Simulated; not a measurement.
Reactions of trifluoromethane.

Calculated with an electronic-structure code (gas phase, PBE0-D4/def2-TZVP geometries, no zero-point term in ΔE). CBS: MP2 limit from def2 TZ/QZ plus the TZ coupled-cluster correction, frozen cores. Small cases extrapolate CCSD(T) itself. DFT in def2-TZVPP. No spin–orbit coupling; open shells (•) take unrestricted orbitals. Spin–orbit coupling would lower the free atoms: a little for F. Each species was taken in one conformer, which may not be the lowest.

```csv
reaction,CCSD/CBS(def2) (kJ/mol),MP2/CBS(def2) (kJ/mol),r2SCAN-D4 (kJ/mol),CCSD(T)/CBS(def2) (kJ/mol)
`FC(F)F` + `[OH]`• → `F[C](F)F`• + H₂O,-45,-71,-58,-51
`FC(F)F` + F• → `F[C](F)F`• + H–F,-111,-140,-127,-117
`FC(F)F` → F₂ + `[CH]F`,882,919,891,875
`FC(F)F` + CH₃OH → `COC(F)F` + H–F,-15,-20,-9,-17
`FC(F)F` → `F[C]F` + H–F,249,259,271,247
`FC(F)F` + `[SiH3]`• → `F[C](F)F`• + SiH₄,71,77,62,72
`FC(F)F` → `F[CH]F`• + F•,535,578,528,547
`FC(F)F` + `C[SiH2]O` → `C[SiH2]OC(F)F` + H–F,-6,-10,2,-7
`FC(F)F` → `F[C](F)F`• + H•,477,474,448,479
`FC(F)F` + `OC(F)(F)F` → `FC(F)OC(F)(F)F` + H–F,26,23,33,24
```

Largest T1 diagnostic: 0.018, for `[CH]F`.

Extrapolated directly: `FC(F)F` → F₂ + `[CH]F`; `FC(F)F` → `F[C]F` + H–F.

Wall times of runs on species here: PBE0-D4/def2-TZVP vibrational analysis (15 runs), 0.8 s to 2.1 min each. They ran on 2 to 4 threads of AMD EPYC 7R13 or Arm Neoverse V2 (where recorded), plus one NVIDIA H100 GPU for one of the runs. Some shared hosts and GPUs; development build.
